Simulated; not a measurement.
Consider the formal exchange of groups at the Si–S bond: `CS[SiH3]` + `C[NH][SnH2][SiH3]` → `[SiH3][NH][SnH2][SiH3]` + `CSC`.

Calculated with an electronic-structure code (gas phase, PBE0-D4/def2-TZVP geometries, no zero-point term in ΔE). CBS: MP2 limit from def2 TZ/QZ plus the TZ coupled-cluster correction, frozen cores. Functionals use def2-TZVPP. def2 core potentials past Kr. For Sn outer-core shells are correlated without core-valence functions, which leaves a few kJ/mol of doubt a bond. Each species was taken in one conformer, which may not be the lowest.

CCSD(T)/CBS gives -46.3 kJ/mol.

Task: Another level gave -44.4 kJ/mol. Which?
A. PBE-D4/def2-TZVPP
B. CCSD(T)/def2-TZVPP
C. r2SCAN/def2-TZVPP
D. HF/def2-TZVPP

Result: B. CCSD(T)/def2-TZVPP -44.4, PBE-D4 -32.4, r2SCAN -39.5, HF/def2-TZVPP -49.7 kJ/mol.

Largest T1 diagnostic among the species: 0.013.

From PBE to PBE0 (25 % exact exchange), in def2-TZVPP and without D4, ΔE moves by −5.6 kJ/mol.

CCSD(T)/CBS has its own doubt, a few kJ/mol and more with outer-core shells, so smaller differences from it don't rank the levels.

Wall times of runs on species here (9 to 13 atoms): PBE-D4/def2-TZVPP single point (4 runs), 1.1 to 3.2 s each; CCSD(T)/def2-TZVPP single point (4 runs), 16 s to 5.3 min each. They ran on 2 to 4 threads of Arm Neoverse V1 or Arm Neoverse V2 (where recorded). Some hosts were shared, and the program was a development build.
